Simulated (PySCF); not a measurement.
Ground-state electric properties of a mixed set of molecules.

All values: wB97X-D/def2-SVPD (PySCF) at PBE0-D3(BJ)/def2-SVP geometries, gas phase, one conformer each. Core orbitals are frozen in the response; Δα² is half the sum of the squared differences of the principal polarisabilities. Atoms past krypton carry effective core potentials. The calculation is non-relativistic apart from the core potentials, for arsenic too.

Question: Rank by HOMO energy, highest first.
A. `O=C=[N][Al]([Cl])[Cl]`
B. `FB[AsH2]`
C. `C[S][In]([Cl])[Cl]`
D. `C=CO/C=C(\F)C(F)F`
E. `C=C(C=C)CC(F)(F)F`

Answer: D (-8.65 eV), E (-8.85 eV), B (-9.35 eV), C (-9.56 eV), A (-11.03 eV).

Question: Rank by vertical ionisation energy (ΔSCF), lowest first.
A. `C=CC(=C)CC(F)(F)F`
B. `FB[AsH2]`
C. `[Cl][In]([Cl])[S]C`

Answer: A (9.03 eV), C (9.77 eV), B (9.92 eV).

Question: Rank by dipole moment, lowest first.
A. `[CH2:1]=[CH:2][O:3]/[CH:4]=[C:5](\[F:6])[CH:7]([F:8])[F:9]` with C1–C2–O3–C4 180°, C2–O3–C4–C5 180°, C4–C5–C7–F8 110°
B. `[F:1][BH:2][AsH2:3]` with F1–B2–As3–H -41° and -137°
C. InCl2(SMe) (`C[S][In]([Cl])[Cl]`)

Answer: B (0.75 D), A (2.25 D), C (2.77 D).

All values together:

```tsv
SMILES	formula	μ (D)	HOMO (eV)	LUMO (eV)	α (Å³)	Δα (Å³)	electrons	α per electron (Å³)	ΔSCF removal energy (eV)
O=C=[N][Al]([Cl])[Cl]	CAlCl2NO	0.72	-11.03	0.25	10.22	5.16	68	0.150	–
FB[AsH2]	AsBFH3	0.75	-9.35	0.55	7.18	2.00	50	0.144	9.92
C[S][In]([Cl])[Cl]	CH3Cl2InS	2.77	-9.56	-1.03	14.49	6.86	108	0.134	9.77
C=CO/C=C(\F)C(F)F	C5H5F3O	2.25	-8.65	1.45	10.98	8.32	70	0.157	–
C=CC(=C)CC(F)(F)F	C6H7F3	2.21	-8.85	0.50	11.57	5.92	70	0.165	9.03
```

Conformers: `[F:1][BH:2][AsH2:3]` with F1–B2–As3–H -41° and -137°; `C[S][In]([Cl])[Cl]`; `[CH2:1]=[CH:2][O:3]/[CH:4]=[C:5](\[F:6])[CH:7]([F:8])[F:9]` with C1–C2–O3–C4 180°, C2–O3–C4–C5 180°, C4–C5–C7–F8 110°; `[CH2:1]=[CH:2][C:3](=[CH2:4])[CH2:5][C:6]([F:7])([F:8])[F:9]` with C1–C2–C3–C4 178°, C2–C3–C5–C6 88°.

A dash marks a removal energy that wasn't run or isn't settled.

Cost: 5 timed runs behind this (TDDFT wB97X-D/def2-SVPD; inputs of 6 to 16 atoms) took 9.6 s to 2.1 min of wall time each (median 71 s), on one thread of Arm Neoverse N1 (where recorded). Some hosts were shared with other jobs, which can slow a run.
